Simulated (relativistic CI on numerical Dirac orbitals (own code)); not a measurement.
**Energy levels of Es⁹⁰⁺**

Method of calculation: Dirac-Coulomb-Breit CI, separate exchange-only KLI orbitals for each configuration, model QED (radiative potential, 1s self-energy scaled to tabulated hydrogen-like ionisation energies), unscaled Slater integrals (own radial code, finite nucleus).

Configuration list (outside the closed core 1s2): 2s2 2p5, 2s 2p6, 2s2 2p4 3s, 2s2 2p4 3p, 2s2 2p4 3d, 2p6 3s, 2p6 3p, 2p6 3d, 2s 2p5 3s, 2s 2p5 3p, 2s 2p5 3d, 2s2 2p4 4s, 2s2 2p4 4p, 2s2 2p4 4d, 2s2 2p4 4f, 2s2 2p3 3s2. Levels of other configurations are missing.

The lowest level is 2s2 2p5 2P°_3/2, with 100 % of that term; Hund's rules for 2s2 2p5 give 2P° with J = 3/2, in agreement.

```csv
No.,Configuration,Term,J,E (eV),%,Landé g,jj configuration (%)
1,2s2 2p5,2P°,3/2,0.0,100,1.268,2p3/2^3 (100)
2,2s2 2p5,2P°,1/2,5667.7,100,0.566,2p1/2 2p3/2^4 (100)
3,2s 2p6,2S,1/2,6445.8,100,1.903,2s (100)
4,2s2 2p4 3s,4P,5/2,14960.0,67,1.408,2p3/2^2 3s (100)
5,2s2 2p4 3s,2P,3/2,14977.1,56,1.131,2p3/2^2 3s (100)
6,2s2 2p4 3s,2S,1/2,15063.2,66,1.963,2p3/2^2 3s (100)
7,2s2 2p4 3p,2D°,5/2,15183.5,37,1.142,2p3/2^2 3p1/2 (100)
8,2s2 2p4 3p,4P°,3/2,15184.3,30,1.400,2p3/2^2 3p1/2 (100)
9,2s2 2p4 3p,2P°,1/2,15280.0,74,0.626,2p3/2^2 3p1/2 (100)
10,2s2 2p4 3p,4D°,7/2,16802.9,67,1.285,2p3/2^2 3p3/2 (100)
11,2s2 2p4 3p,2D°,5/2,16803.9,52,1.283,2p3/2^2 3p3/2 (100)
12,2s2 2p4 3p,2P°,1/2,16805.6,51,1.231,2p3/2^2 3p3/2 (100)
13,2s2 2p4 3p,2P°,3/2,16880.4,49,1.281,2p3/2^2 3p3/2 (100)
14,2s2 2p4 3p,2P°,3/2,16921.5,71,1.301,2p3/2^2 3p3/2 (100)
15,2s2 2p4 3d,2F,7/2,17013.3,39,1.058,2p3/2^2 3d3/2 (100)
16,2s2 2p4 3d,4D,3/2,17016.3,31,1.155,2p3/2^2 3d3/2 (100)
17,2s2 2p4 3d,4D,5/2,17016.5,31,1.099,2p3/2^2 3d3/2 (100)
18,2s2 2p4 3d,4P,1/2,17023.0,53,1.719,2p3/2^2 3d3/2 (100)
19,2s2 2p4 3d,2D,3/2,17114.5,70,0.785,2p3/2^2 3d3/2 (100)
20,2s2 2p4 3d,4F,9/2,17351.1,67,1.217,2p3/2^2 3d5/2 (100)
21,2s2 2p4 3d,2F,7/2,17351.7,50,1.213,2p3/2^2 3d5/2 (100)
22,2s2 2p4 3d,2P,1/2,17373.2,65,1.096,2p3/2^2 3d5/2 (100)
23,2s2 2p4 3d,2D,5/2,17406.5,53,1.194,2p3/2^2 3d5/2 (100)
24,2s2 2p4 3d,2P,3/2,17407.5,47,1.187,2p3/2^2 3d5/2 (100)
25,2s2 2p4 3d,2D,5/2,17468.3,70,1.174,2p3/2^2 3d5/2 (100)
26,2s2 2p4 3s,4P,3/2,20660.4,88,1.626,2p1/2 2p3/2^3 3s (100)
27,2s2 2p4 3s,2P,1/2,20674.9,67,1.271,2p1/2 2p3/2^3 3s (100)
28,2s2 2p4 3s,2D,5/2,20676.6,67,1.264,2p1/2 2p3/2^3 3s (100)
29,2s2 2p4 3s,2D,3/2,20688.4,65,0.906,2p1/2 2p3/2^3 3s (100)
30,2s2 2p4 3p,4P°,1/2,20871.8,50,1.723,2p1/2 2p3/2^3 3p1/2 (100)
```

Energies count from the lowest computed level; ° marks odd parity. Filled j subshells are mostly left out of the jj labels.

The mean weight of the leading LS term, summed over parents, in these 30 levels is 61 %, and that of the leading jj configuration (from the same eigenvectors) 100 %, so jj coupling describes them better and the LS labels are nominal.

At this charge energies of transitions that change n are usually good to better than 1 %, and those within a shell (Δn = 0) to a few per cent.

LS names give the leading component of a level, which can be under half, so a name can repeat, a term be missing and a line seem to break the LS rules.

Timing: the calculation behind this needed 0.61 s on one thread (processor not recorded).
